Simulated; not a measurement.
Species: Th I. Configuration: [Rn] 6d2 7s2.

Method: Dirac Kohn-Sham, RPBE, spin-unpolarised, spherical densities, point nucleus; open shells fill j = l - 1/2 first; computed with a radial shooting solver on a logarithmic mesh with Libxc functionals.

Energy parts (hartree):
part                       energy
total                 -26537.2331
kinetic                32191.2225
electron-nucleus      -68198.5590
Hartree                 9930.3493
exchange-correlation    -460.2459

Orbitals (lengths in bohr, moments of r in powers of bohr; r(90%) holds 90 % of the orbital's charge):
orbital  occ.  eigenvalue (hartree)      <r^2>   <1/r>       <r^4>  r(90%)
1s1/2       2             -4035.808  0.0002780   118.3   2.195e-07  0.0260
2s1/2       2             -747.5106   0.004112   29.76  0.00003014  0.0923
2p1/2       2             -720.0520   0.002849   29.64  0.00001738  0.0801
2p3/2       4             -593.8304   0.004017   22.21  0.00003172  0.0933
3s1/2       2             -187.2908    0.02660   10.84    0.001074   0.224
3p1/2       2             -174.8707    0.02397   10.74   0.0009162   0.216
3p3/2       4             -145.9586    0.03013   8.775    0.001421   0.241
3d3/2       4             -126.2302    0.02268   8.678   0.0009057   0.216
3d5/2       6             -120.3013    0.02432   8.274    0.001028   0.223
4s1/2       2             -47.07246     0.1241   4.639     0.02211   0.475
4p1/2       2             -41.52459     0.1243   4.525     0.02270   0.479
4p3/2       4             -34.07418     0.1524   3.851     0.03396   0.529
4d3/2       4             -25.21948     0.1530   3.667     0.03626   0.540
4d5/2       6             -23.84227     0.1621   3.526     0.04061   0.556
4f5/2       6             -12.22992     0.1589   3.248     0.04570   0.572
4f7/2       8             -11.87883     0.1635   3.195     0.04832   0.580
5s1/2       2             -10.34852     0.5447   2.036      0.4169   0.986
5p1/2       2              -8.24089     0.5966   1.923      0.5093    1.04
5p3/2       4              -6.53620     0.7322   1.677      0.7679    1.15
5d3/2       4              -3.46051     0.9480   1.452       1.363    1.33
5d5/2       6              -3.20959      1.008   1.401       1.543    1.37
6s1/2       2              -1.66559      2.644  0.8631       9.997    2.18
6p1/2       2              -1.06047      3.331  0.7632       16.40    2.47
6p3/2       4              -0.77429      4.271  0.6624       27.32    2.81
7s1/2       2              -0.15717      19.04  0.3072       562.2    6.00
6d3/2       2              -0.11836      11.24  0.4211       238.6    4.79
6d5/2       0              -0.09959      12.68  0.3974       309.6    5.10
7p1/2       0              -0.05997      34.49  0.2289        1974    8.26
7p3/2       0              -0.03981      47.36  0.1936        3711    9.64

The highest occupied level is 6d3/2 at -3.221 eV. Summed over all electrons, <r^2> = 110.1 bohr^2, which gives a Langevin (diamagnetic) susceptibility term of -87.2 x 10^-6 cm^3/mol. For comparison, the ionisation energy in NIST's Atomic Spectra Database is 6.307 eV (measured). In exact Kohn-Sham theory the highest level is minus the ionisation energy, but local and semilocal functionals leave it too shallow, through self-interaction and a potential that decays too fast; potentials with the right tail come closer. The density falls to 0.001 e/bohr^3 at r = 5.45 bohr.

Beside tabulated values, note that spin-unpolarised runs miss the spin-polarisation part of the exchange energy of open shells.

The calculation behind this took 0.31 s (wall time) on one thread (processor not recorded).
